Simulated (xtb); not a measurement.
Br3Pb (SMILES [Br][Pb-]([Br])[Br]), charge -1, singlet, at a GFN2-xTB geometry (such geometries of metal compounds can be far from the true shape).

The xtb input:
```
$ xtb mol.xyz --gfn 1 --chrg -1 --json

# file mol.xyz
4

Pb     0.00381371    -0.00015158     0.64375725
Br     0.60057734    -2.35520043    -0.50687391
Br     1.73497476     1.70048433    -0.51263926
Br    -2.34448708     0.65507125    -0.48871810
```

### Question
What is the computed total energy (GFN1-xTB run with xtb 6.7.1)?

### Answer
-13.6144 Eh

### Question
What HOMO-LUMO gap does GFN1-xTB give?

### Answer
4.49 eV

### Question
Estimate the partial charges in atom order that GFN1-xTB returns for this input.

### Answer
Pb1 0.19, Br2 -0.40, Br3 -0.40, Br4 -0.40
